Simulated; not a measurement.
Task: Calculated with a radial shooting solver on a logarithmic mesh with Libxc functionals: non-relativistic Kohn-Sham, LDA (Slater exchange, Perdew-Wang correlation), spin-polarised, spherical densities, point nucleus. Response by self-consistent Sternheimer equations with the Hartree and adiabatic LDA kernel. Estimate the static dipole polarisabilities of Al+ ([Ne] 3s2) and K7+ ([Ne] 3s2) and the C6 coefficients of the three pairs.

Result: alpha = 23.48 and 1.478 bohr^3; C6 = 117.0 (Al+-Al+), 11.45 (Al+-K7+), 1.536 (K7+-K7+) hartree bohr^6.

Timing: of two timed runs behind this, the shorter took 0.29 s of wall time and the longer 0.3 s, on one thread (processor not recorded).
